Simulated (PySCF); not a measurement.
PySCF job for (3Z)-3-methylpenta-1,3-diene (C₆H₁₀), SMILES C/C=C(/C)C=C, B3LYP/def2-TZVP. Geometry: PBE-D3(BJ)/def2-SVP. Other conformers were not sampled.

```python
import numpy as np
from pyscf import gto, scf, dft, lo
from pyscf.data import radii
from pyscf.prop.polarizability import rks as pol

mol = gto.M(
    atom='''
    C     1.06957501   -2.09179562   -0.00000000
    C     0.89865866   -0.74901146    0.00000000
    C    -0.38775900   -0.04696250    0.00000000
    C    -1.64344962   -0.88466001    0.00000000
    C    -0.47546335    1.31529963   -0.00000000
    C     0.63149192    2.32300567   -0.00000000
    H     0.22118386   -2.79356462    0.00000000
    H     2.07709846   -2.53438279    0.00000000
    H     1.80258988   -0.11776753    0.00000000
    H    -2.55138396   -0.25193668    0.00000000
    H    -1.68621727   -1.54801937   -0.89007247
    H    -1.68621727   -1.54801936    0.89007247
    H    -1.49452946    1.74402391   -0.00000000
    H     1.64263089    1.87495617    0.00000000
    H     0.55826153    2.98972802   -0.88700571
    H     0.55826154    2.98972802    0.88700571
    ''',
    basis='def2-TZVP',
    charge=0,
    spin=0,
    symmetry=True,
    max_memory=1600,
    verbose=4,
)
mf = dft.RKS(mol, xc='b3lyp').density_fit(auxbasis='def2-universal-jkfit')
mf.grids.level = 3
mf.conv_tol = 1e-10
mf.max_cycle = 100
mf.kernel()
mf.analyze()

# [left out here: the lines that compute and print the populations, bond orders and multipoles]
```

Program output:

```
PySCF version 2.14.0

[INPUT] verbose = 4
[INPUT] num. atoms = 16
[INPUT] num. electrons = 46
[INPUT] charge = 0
[INPUT] spin (= nelec alpha-beta = 2S) = 0
[INPUT] symmetry True subgroup None
[INPUT] Mole.unit = angstrom
[INPUT] Symbol           X                Y                Z      unit          X                Y                Z       unit  Magmom
[INPUT]  1 C      1.069575010000  -2.091795620000   0.000000000000 AA    2.021203838579  -3.952920830365   0.000000000000 Bohr   0.0
[INPUT]  2 C      0.898658660000  -0.749011460000   0.000000000000 AA    1.698218746869  -1.415426523561   0.000000000000 Bohr   0.0
[INPUT]  3 C     -0.387759000000  -0.046962500000   0.000000000000 AA   -0.732758312335  -0.088746263125   0.000000000000 Bohr   0.0
[INPUT]  4 C     -1.643449620000  -0.884660010000   0.000000000000 AA   -3.105669681321  -1.671765132255   0.000000000000 Bohr   0.0
[INPUT]  5 C     -0.475463350000   1.315299630000   0.000000000000 AA   -0.898495513768   2.485556072442   0.000000000000 Bohr   0.0
[INPUT]  6 C      0.631491920000   2.323005670000   0.000000000000 AA    1.193346778676   4.389844502112   0.000000000000 Bohr   0.0
[INPUT]  7 H      0.221183860000  -2.793564620000   0.000000000000 AA    0.417976918574  -5.279072043075   0.000000000000 Bohr   0.0
[INPUT]  8 H      2.077098460000  -2.534382790000   0.000000000000 AA    3.925147223156  -4.789289367911   0.000000000000 Bohr   0.0
[INPUT]  9 H      1.802589880000  -0.117767530000   0.000000000000 AA    3.406401188113  -0.222548378066   0.000000000000 Bohr   0.0
[INPUT] 10 H     -2.551383960000  -0.251936680000   0.000000000000 AA   -4.821416923008  -0.476091325932   0.000000000000 Bohr   0.0
[INPUT] 11 H     -1.686217270000  -1.548019370000  -0.890072470000 AA   -3.186488826812  -2.925332644822  -1.681993199315 Bohr   0.0
[INPUT] 12 H     -1.686217270000  -1.548019360000   0.890072470000 AA   -3.186488826812  -2.925332625924   1.681993199315 Bohr   0.0
[...]
pop of  0 C 3dz^2         0.00210
pop of  0 C 3dxz          0.00003
pop of  0 C 3dx2-y2       0.00208
pop of  0 C 4dxy          0.00058
pop of  0 C 4dyz          0.00010
pop of  0 C 4dz^2         0.00003
pop of  0 C 4dxz          0.00000
pop of  0 C 4dx2-y2       0.00012
pop of  0 C 4f-3          0.00098
pop of  0 C 4f-2          0.00000
pop of  0 C 4f-1          0.00045
pop of  0 C 4f+0          0.00021
pop of  0 C 4f+1          0.00041
pop of  0 C 4f+2          0.00000
pop of  0 C 4f+3          0.00025
pop of  1 C 1s            1.99989
pop of  1 C 2s            0.98653
pop of  1 C 3s            0.00386
pop of  1 C 4s            0.00029
pop of  1 C 5s            0.00008
pop of  1 C 2px           1.04907
pop of  1 C 2py           1.05810
pop of  1 C 2pz           0.98389
pop of  1 C 3px           0.00403
pop of  1 C 3py           0.00443
pop of  1 C 3pz           0.00181
pop of  1 C 4px           0.00049
pop of  1 C 4py           0.00098
pop of  1 C 4pz           0.00044
pop of  1 C 3dxy          0.00094
pop of  1 C 3dyz          0.00127
pop of  1 C 3dz^2         0.00203
pop of  1 C 3dxz          0.00020
pop of  1 C 3dx2-y2       0.00161
pop of  1 C 4dxy          0.00065
pop of  1 C 4dyz          0.00004
pop of  1 C 4dz^2         0.00004
pop of  1 C 4dxz          0.00004
pop of  1 C 4dx2-y2       0.00044
pop of  1 C 4f-3          0.00103
pop of  1 C 4f-2          0.00001
pop of  1 C 4f-1          0.00052
pop of  1 C 4f+0          0.00025
pop of  1 C 4f+1          0.00042
pop of  1 C 4f+2          0.00009
pop of  1 C 4f+3          0.00023
pop of  2 C 1s            1.99989
pop of  2 C 2s            0.95564
pop of  2 C 3s            0.00353
pop of  2 C 4s            0.00033
pop of  2 C 5s            0.00010
pop of  2 C 2px           0.99080
pop of  2 C 2py           1.02657
pop of  2 C 2pz           0.98903
pop of  2 C 3px           0.00351
pop of  2 C 3py           0.00394
pop of  2 C 3pz           0.00270
pop of  2 C 4px           0.00042
pop of  2 C 4py           0.00087
pop of  2 C 4pz           0.00020
pop of  2 C 3dxy          0.00083
pop of  2 C 3dyz          0.00160
pop of  2 C 3dz^2         0.00182
pop of  2 C 3dxz          0.00027
pop of  2 C 3dx2-y2       0.00109
pop of  2 C 4dxy          0.00064
pop of  2 C 4dyz          0.00003
pop of  2 C 4dz^2         0.00006
pop of  2 C 4dxz          0.00011
pop of  2 C 4dx2-y2       0.00062
pop of  2 C 4f-3          0.00094
pop of  2 C 4f-2          0.00001
pop of  2 C 4f-1          0.00050
pop of  2 C 4f+0          0.00029
pop of  2 C 4f+1          0.00041
pop of  2 C 4f+2          0.00008
pop of  2 C 4f+3          0.00011
pop of  3 C 1s            1.99988
pop of  3 C 2s            1.02943
pop of  3 C 3s            0.00223
pop of  3 C 4s            0.00068
pop of  3 C 5s            0.00002
pop of  3 C 2px           1.05462
pop of  3 C 2py           1.09876
pop of  3 C 2pz           1.11926
pop of  3 C 3px           0.00286
pop of  3 C 3py           0.00254
pop of  3 C 3pz           0.00192
pop of  3 C 4px           0.00064
pop of  3 C 4py           0.00036
pop of  3 C 4pz           0.00005
pop of  3 C 3dxy          0.00136
pop of  3 C 3dyz          0.00152
pop of  3 C 3dz^2         0.00101
pop of  3 C 3dxz          0.00025
pop of  3 C 3dx2-y2       0.00048
pop of  3 C 4dxy          0.00028
pop of  3 C 4dyz          0.00023
pop of  3 C 4dz^2         0.00014
pop of  3 C 4dxz          0.00006
pop of  3 C 4dx2-y2       0.00035
pop of  3 C 4f-3          0.00072
pop of  3 C 4f-2          0.00002
pop of  3 C 4f-1          0.00128
pop of  3 C 4f+0          0.00002
pop of  3 C 4f+1          0.00003
pop of  3 C 4f+2          0.00012
pop of  3 C 4f+3          0.00004
pop of  4 C 1s            1.99989
pop of  4 C 2s            1.00008
pop of  4 C 3s            0.00336
pop of  4 C 4s            0.00028
pop of  4 C 5s            0.00007
pop of  4 C 2px           1.05332
pop of  4 C 2py           1.03216
pop of  4 C 2pz           0.99791
pop of  4 C 3px           0.00337
pop of  4 C 3py           0.00418
pop of  4 C 3pz           0.00637
pop of  4 C 4px           0.00042
pop of  4 C 4py           0.00101
pop of  4 C 4pz           0.00052
pop of  4 C 3dxy          0.00100
pop of  4 C 3dyz          0.00097
pop of  4 C 3dz^2         0.00185
pop of  4 C 3dxz          0.00011
pop of  4 C 3dx2-y2       0.00144
pop of  4 C 4dxy          0.00058
pop of  4 C 4dyz          0.00007
pop of  4 C 4dz^2         0.00004
pop of  4 C 4dxz          0.00010
pop of  4 C 4dx2-y2       0.00037
pop of  4 C 4f-3          0.00087
pop of  4 C 4f-2          0.00002
pop of  4 C 4f-1          0.00046
pop of  4 C 4f+0          0.00024
pop of  4 C 4f+1          0.00039
pop of  4 C 4f+2          0.00003
pop of  4 C 4f+3          0.00024
pop of  5 C 1s            1.99988
pop of  5 C 2s            1.02408
pop of  5 C 3s            0.00244
pop of  5 C 4s            0.00073
pop of  5 C 5s            0.00002
pop of  5 C 2px           1.07513
pop of  5 C 2py           1.08494
pop of  5 C 2pz           1.11584
pop of  5 C 3px           0.00296
pop of  5 C 3py           0.00264
pop of  5 C 3pz           0.00173
pop of  5 C 4px           0.00036
pop of  5 C 4py           0.00055
pop of  5 C 4pz           0.00002
pop of  5 C 3dxy          0.00147
pop of  5 C 3dyz          0.00144
pop of  5 C 3dz^2         0.00102
pop of  5 C 3dxz          0.00041
pop of  5 C 3dx2-y2       0.00039
pop of  5 C 4dxy          0.00010
pop of  5 C 4dyz          0.00018
pop of  5 C 4dz^2         0.00011
pop of  5 C 4dxz          0.00001
pop of  5 C 4dx2-y2       0.00040
pop of  5 C 4f-3          0.00067
pop of  5 C 4f-2          0.00003
pop of  5 C 4f-1          0.00128
pop of  5 C 4f+0          0.00002
pop of  5 C 4f+1          0.00008
pop of  5 C 4f+2          0.00007
pop of  5 C 4f+3          0.00017
pop of  6 H 1s            0.88002
pop of  6 H 2s            0.00417
pop of  6 H 3s            0.00238
pop of  6 H 2px           0.00046
pop of  6 H 2py           0.00040
pop of  6 H 2pz           0.00028
pop of  7 H 1s            0.87444
pop of  7 H 2s            0.00475
pop of  7 H 3s            0.00248
pop of  7 H 2px           0.00064
pop of  7 H 2py           0.00017
pop of  7 H 2pz           0.00026
pop of  8 H 1s            0.88597
pop of  8 H 2s            0.00435
pop of  8 H 3s            0.00230
pop of  8 H 2px           0.00062
pop of  8 H 2py           0.00027
pop of  8 H 2pz           0.00017
pop of  9 H 1s            0.88477
pop of  9 H 2s            0.00362
pop of  9 H 3s            0.00220
pop of  9 H 2px           0.00052
pop of  9 H 2py           0.00019
pop of  9 H 2pz           0.00003
pop of  10 H 1s           0.88182
pop of  10 H 2s           0.00369
pop of  10 H 3s           0.00239
pop of  10 H 2px          0.00007
pop of  10 H 2py          0.00027
pop of  10 H 2pz          0.00047
pop of  11 H 1s           0.88182
pop of  11 H 2s           0.00369
pop of  11 H 3s           0.00239
pop of  11 H 2px          0.00007
pop of  11 H 2py          0.00027
pop of  11 H 2pz          0.00047
pop of  12 H 1s           0.89086
pop of  12 H 2s           0.00419
pop of  12 H 3s           0.00236
pop of  12 H 2px          0.00067
pop of  12 H 2py          0.00020
pop of  12 H 2pz          0.00029
pop of  13 H 1s           0.88483
pop of  13 H 2s           0.00353
pop of  13 H 3s           0.00210
pop of  13 H 2px          0.00063
pop of  13 H 2py          0.00012
pop of  13 H 2pz          0.00005
pop of  14 H 1s           0.87651
pop of  14 H 2s           0.00378
pop of  14 H 3s           0.00234
pop of  14 H 2px          0.00008
pop of  14 H 2py          0.00028
pop of  14 H 2pz          0.00044
pop of  15 H 1s           0.87651
pop of  15 H 2s           0.00378
pop of  15 H 3s           0.00234
pop of  15 H 2px          0.00008
pop of  15 H 2py          0.00028
pop of  15 H 2pz          0.00044
 [note: PySCF takes these on meta-Lowdin orbitals]
 ** Mulliken atomic charges  **
charge of    0C =     -0.26771
charge of    1C =     -0.10371
charge of    2C =      0.01306
charge of    3C =     -0.32118
charge of    4C =     -0.11172
charge of    5C =     -0.31917
charge of    6H =      0.11229
charge of    7H =      0.11726
charge of    8H =      0.10633
charge of    9H =      0.10866
charge of   10H =      0.11129
charge of   11H =      0.11129
charge of   12H =      0.10143
charge of   13H =      0.10874
charge of   14H =      0.11657
charge of   15H =      0.11657
Dipole moment(X, Y, Z, Debye): -0.11439,  0.50166, -0.00000
Mulliken charges [-0.2886 -0.1046  0.117  -0.3843 -0.1214 -0.3184  0.1158  0.1138  0.0861
  0.1079  0.1207  0.1207  0.0972  0.1033  0.1174  0.1174] spin [0. 0. 0. 0. 0. 0. 0. 0. 0. 0. 0. 0. 0. 0. 0. 0.]
lowdin charges [-0.2096 -0.1659 -0.1978 -0.2626 -0.1586 -0.297   0.1225  0.1215  0.1442
  0.1255  0.128   0.128   0.1417  0.1213  0.1294  0.1294] spin [0. 0. 0. 0. 0. 0. 0. 0. 0. 0. 0. 0. 0. 0. 0. 0.]
meta_lowdin charges [-0.2677 -0.1037  0.0131 -0.3212 -0.1117 -0.3192  0.1123  0.1173  0.1063
  0.1087  0.1113  0.1113  0.1014  0.1087  0.1166  0.1166] spin [0. 0. 0. 0. 0. 0. 0. 0. 0. 0. 0. 0. 0. 0. 0. 0.]
IAO charges [-0.3188 -0.1324  0.0052 -0.4016 -0.1373 -0.4017  0.1388  0.146   0.1331
  0.1369  0.1389  0.1389  0.1296  0.135   0.1447  0.1447] spin [0. 0. 0. 0. 0. 0. 0. 0. 0. 0. 0. 0. 0. 0. 0. 0.]
bond order C1-C2: Mayer 1.839, Wiberg (Lowdin) 2.083
bond order C1-C3: Mayer 0.006, Wiberg (Lowdin) 0.229
bond order C2-C3: Mayer 1.040, Wiberg (Lowdin) 1.243
bond order C2-C4: Mayer -0.014, Wiberg (Lowdin) 0.144
bond order C3-C4: Mayer 0.914, Wiberg (Lowdin) 1.214
bond order C1-C5: Mayer 0.111, Wiberg (Lowdin) 0.097
bond order C2-C5: Mayer 0.017, Wiberg (Lowdin) 0.222
bond order C3-C5: Mayer 1.748, Wiberg (Lowdin) 1.817
bond order C4-C5: Mayer 0.029, Wiberg (Lowdin) 0.216
bond order C3-C6: Mayer 0.021, Wiberg (Lowdin) 0.194
bond order C5-C6: Mayer 0.968, Wiberg (Lowdin) 1.317
bond order C1-H7: Mayer 0.959, Wiberg (Lowdin) 0.889
bond order C2-H7: Mayer 0.004, Wiberg (Lowdin) 0.107
bond order C1-H8: Mayer 0.967, Wiberg (Lowdin) 0.897
bond order C2-H8: Mayer 0.001, Wiberg (Lowdin) 0.114
bond order C1-H9: Mayer 0.014, Wiberg (Lowdin) 0.108
bond order C2-H9: Mayer 0.957, Wiberg (Lowdin) 0.812
bond order C4-H10: Mayer 0.982, Wiberg (Lowdin) 0.893
bond order C4-H11: Mayer 0.968, Wiberg (Lowdin) 0.891
bond order C4-H12: Mayer 0.968, Wiberg (Lowdin) 0.891
bond order C3-H13: Mayer 0.002, Wiberg (Lowdin) 0.108
bond order C5-H13: Mayer 0.953, Wiberg (Lowdin) 0.822
bond order C6-H14: Mayer 0.979, Wiberg (Lowdin) 0.895
bond order C6-H15: Mayer 0.963, Wiberg (Lowdin) 0.890
bond order C6-H16: Mayer 0.963, Wiberg (Lowdin) 0.890
dipole / D [-0.1144  0.5017 -0.    ] traceless quadrupole (Buckingham) / D A [[ 2.03    0.4919  0.    ]
 [ 0.4919  2.9855  0.    ]
 [ 0.      0.     -5.0154]]
ESP charges [-0.4868 -0.1002  0.2444 -0.7608 -0.0944 -0.5324  0.1965  0.184   0.1459
  0.1837  0.2142  0.2142  0.1244  0.1436  0.1617  0.1617]
Isotropic polarizability 81.0302073473
Polarizability anisotropy 58.4071494607
 [note: both in bohr^3; this anisotropy uses only the diagonal of the tensor and omits the xy element (-7.02), so it depends on the axes and lies slightly below the rotationally invariant value]
```

The calculation finished and met its thresholds.

Cost: around 4 core-minutes (rough).
